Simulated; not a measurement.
# What each rung costs, and what it gives

Saddle point of CH3BClF, singlet (CH₃BClF ([CH3][B]([F])[Cl]) → CH₂BCl ([CH2][B][Cl]) + HF; bonds formed: F2–H4; bonds broken: B1–F2, C3–H4), PBE0-D4/def2-TZVP structure:

```csv
atom,x (Å),y (Å),z (Å)
B1,0.3497,0.2493,0.5450
F2,0.4702,-1.4727,0.5777
C3,-0.5738,0.3991,-0.5228
H4,0.2342,-1.1307,-0.3647
Cl5,1.5443,0.9294,1.5622
H6,-0.6302,1.3169,-1.0958
H7,-1.3944,-0.2913,-0.7017
```

Barriers are electronic and count from the start structure reached by relaxing down the imaginary mode.

Basis: as named in each row; cores frozen in the correlated methods. B3LYP uses VWN-RPA correlation. Extrapolation: Hartree–Fock as exp(−7.88 √X), correlation as X^−2.97.

Times are rough, for one single point on 2 threads of a shared host (Intel Xeon Platinum 8259CL).

The estimate by CCSD(T) at an estimated basis limit (MP2 extrapolated from triple and quadruple zeta, plus CCSD(T) − MP2 in triple zeta) is 92.73 kcal/mol.

```csv
method,basis,time (s),barrier (kcal/mol),method less estimate
HF,STO-3G,under 1,140.35,47.62
PBE-D4,STO-3G,under 1,107.43,14.69
SPW92,def2-SVP,under 1,83.95,-8.78
PBE-D4,def2-SVP,under 1,86.58,-6.15
PBE0-D4,def2-SVP,1,92.52,-0.21
B3LYP-D4,6-31G,1,95.52,2.79
SPW92,def2-TZVPP,1,82.00,-10.73
BLYP-D4,def2-TZVPP,2,86.69,-6.05
PBE-D4,def2-TZVPP,2,84.83,-7.90
BHLYP-D4,def2-TZVPP,3,98.10,5.37
CCSD(T),def2-SVP,3,96.12,3.39
B3LYP-D4,def2-TZVPP,3,91.35,-1.39
PBE0-D4,def2-TZVPP,4,90.77,-1.96
r2SCAN-D4,def2-TZVPP,4,89.96,-2.78
r2SCAN0-D4,def2-TZVPP,4,93.69,0.96
CAM-B3LYP-D4,def2-TZVPP,4,93.27,0.53
RPA on PBE,def2-TZVPP,5,91.43,-1.30
wB97M-V,def2-SVP,5,92.76,0.03
B2PLYP,def2-TZVPP,6,92.45,-0.29
PBE-QIDH,def2-TZVPP,6,94.31,1.58
B97M-V,def2-TZVPP,8,93.34,0.60
wB97X-V,def2-TZVPP,8,93.95,1.22
wB97M-V,def2-TZVPP,8,91.16,-1.57
MP2,def2-QZVPP,17,92.02,-0.71
CCSD(T),def2-TZVPP,40,92.85,0.12
```

All methods are single points on the PBE0-D4 structures.

No T1 diagnostic of these runs exceeds 0.013.

Labels in which every atom is bracketed show which atoms are joined, not bond orders.
